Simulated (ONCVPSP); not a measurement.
**PBE ONCV dataset for At, scalar-relativistic all-electron reference.**

Input for ONCVPSP 4.0.1:

```
# ATOM AND REFERENCE CONFIGURATION
# atsym  z   nc   nv     iexc    psfile
  At 85.00   12    3        4      upf
#
#   n    l    f
    1    0    2.00
    2    0    2.00
    2    1    6.00
    3    0    2.00
    3    1    6.00
    3    2   10.00
    4    0    2.00
    4    1    6.00
    4    2   10.00
    4    3   14.00
    5    0    2.00
    5    1    6.00
    5    2   10.00
    6    0    2.00
    6    1    5.00
#
# PSEUDOPOTENTIAL AND OPTIMIZATION
# lmax
    2
#
#   l,   rc,      ep,       ncon, nbas, qcut
    0    1.75    0.00    4    8    4.10
    1    2.15    0.00    3    8    4.10
    2    1.30    0.00    4    9   11.60
#
# LOCAL POTENTIAL
# lloc, lpopt,  rc(5),   dvloc0
    4    4    0.85    0.00
#
# VANDERBILT-KLEINMAN-BYLANDER PROJECTORs
# l, nproj, debl
    0    2    2.70
    1    3    1.40
    2    2    1.20
#
# MODEL CORE CHARGE
# icmod, fcfact, rcfact
    2    0.30    0.80
#
# LOG DERIVATIVE ANALYSIS
# epsh1, epsh2, depsh
   -3.00    5.00    0.02
#
# OUTPUT GRID
# rlmax, drl
    6.00    0.01
#
# TEST CONFIGURATIONS
# ncnf
    4
# nvcnf
#   n    l    f
    3
    5    2   10.00
    6    0    2.00
    6    1    4.00
#
    3
    5    2   10.00
    6    0    2.00
    6    1    3.00
#
    3
    5    2   10.00
    6    0    2.00
    6    1    2.00
#
    3
    5    2   10.00
    6    0    2.00
    6    1    4.50
#
```

Command:

```bash
oncvpsp.x < At.dat > At.out
```

Resulting log (shortened: citation, most of the input echo, consistency checks and plot data are left out):

```
ONCVPSP  (Optimized Norm-Conservinng Vanderbilt PSeudopotential)
scalar-relativistic version 4.0.1

#   n    l    f        energy (Ha)
    1    0    2.00    -3.5259078E+03
    2    0    2.00    -6.3919968E+02
    2    1    6.00    -5.4342919E+02
    3    0    2.00    -1.5595694E+02
    3    1    6.00    -1.2879705E+02
    3    2   10.00    -1.0241923E+02
    4    0    2.00    -3.6733021E+01
    4    1    6.00    -2.7841904E+01
    4    2   10.00    -1.7958940E+01
    4    3   14.00    -7.1474261E+00
    5    0    2.00    -6.8546712E+00
    5    1    6.00    -4.2933708E+00
    5    2   10.00    -1.4561450E+00
    6    0    2.00    -7.1198927E-01
    6    1    5.00    -2.4501323E-01

Reference configufation results
  iterations    24
  all-electron total energy (Ha)   -2.28679255D+04

Begin loop to  construct optimized pseudo wave functions
and semi-local pseudopoentials for all angular momenta

   Wellstate for l =  0  n =  8
     eigenvalue =   1.9880
     asymptotic potential =   2.4880
     half-point radius =  3.8579

Calculating optimized projector #   1

 for l=   0

    Fraction of norm inside rc  0.405591
    Optimizing pswf for qcut=   4.09 a_B^-1,  ecut=   8.36 Ha
    Residual kinetic energy error=  1.21D-03 Ha
 ERROR pspot:  first pseudo wave function has node,          program will stop
 ERROR pspot: try changing psp parameters for this l
```

The run stopped because the optimised pseudo-wave of the first projector has a node, so the radial equation cannot be inverted for a potential.

The run took about 0.27 s on one core of a shared server CPU.
